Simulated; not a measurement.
Species: Fl. Configuration: [Rn] 5f14 6d10 7s2 7p2 (a chosen configuration; the ground configuration is not known).

Method: scalar-relativistic Kohn-Sham, PBE, spin-polarised, spherical densities, point nucleus; open shells are filled with parallel spins first (spin-orbit coupling, left out, can overturn this in heavy ions); computed with a radial shooting solver on a logarithmic mesh with Libxc functionals.

Energy parts (hartree):
total: -49435.8961
kinetic: 68228.9653
electron-nucleus: -134372.2913
Hartree: 17416.9406
exchange-correlation: -709.5107

Orbitals (lengths in bohr, moments of r in powers of bohr; <r^-3> diverges for s and p1/2):
\begin{tabular}{lrrrr}
orbital & occ. & eigenvalue (hartree) & <r> & <r^-3> \\ \hline
1s up & 1 & -7493.807 & 0.009354 & - \\
1s down & 1 & -7493.807 & 0.009354 & - \\
2s up & 1 & -1540.788 & 0.03942 & - \\
2s down & 1 & -1540.788 & 0.03942 & - \\
2p up & 3 & -1128.981 & 0.04060 & 127200 \\
2p down & 3 & -1128.980 & 0.04060 & 127200 \\
3s up & 1 & -414.4521 & 0.1035 & - \\
3s down & 1 & -414.4519 & 0.1035 & - \\
3p up & 3 & -305.1986 & 0.1145 & 33770 \\
3p down & 3 & -305.1983 & 0.1145 & 33770 \\
3d up & 5 & -243.9133 & 0.1060 & 2865 \\
3d down & 5 & -243.9131 & 0.1060 & 2865 \\
4s up & 1 & -119.5142 & 0.2208 & - \\
4s down & 1 & -119.5140 & 0.2208 & - \\
4p up & 3 & -84.32881 & 0.2511 & 9884 \\
4p down & 3 & -84.32853 & 0.2511 & 9884 \\
4d up & 5 & -61.03335 & 0.2595 & 792.7 \\
4d down & 5 & -61.03307 & 0.2595 & 792.7 \\
4f up & 7 & -39.73688 & 0.2459 & 186.0 \\
4f down & 7 & -39.73661 & 0.2459 & 186.0 \\
5s up & 1 & -31.63673 & 0.4347 & - \\
5s down & 1 & -31.63623 & 0.4347 & - \\
5p up & 3 & -19.91850 & 0.5084 & 2861 \\
5p down & 3 & -19.91805 & 0.5084 & 2861 \\
5d up & 5 & -11.37804 & 0.5720 & 204.0 \\
5d down & 5 & -11.37743 & 0.5720 & 204.0 \\
6s up & 1 & -6.05523 & 0.8772 & - \\
6s down & 1 & -6.05385 & 0.8773 & - \\
5f up & 7 & -3.60532 & 0.6727 & 35.79 \\
5f down & 7 & -3.60446 & 0.6727 & 35.80 \\
6p up & 3 & -2.83962 & 1.106 & 598.3 \\
6p down & 3 & -2.83864 & 1.106 & 598.4 \\
6d up & 5 & -0.62716 & 1.554 & 25.87 \\
6d down & 5 & -0.61889 & 1.538 & 26.32 \\
7s up & 1 & -0.58893 & 2.162 & - \\
7s down & 1 & -0.56299 & 2.134 & - \\
7p up & 2 & -0.13266 & 3.566 & 40.27 \\
7p down & 0 & -0.08938 & 3.537 & 42.02 \\
\end{tabular}

The highest occupied level is 7p up at -3.610 eV. The density falls to 0.001 e/bohr^3 at r = 4.83 bohr. Spin moment in Bohr magnetons: 2.

Time and hardware: the run behind this took 0.56 s of wall time on one thread (processor not recorded).
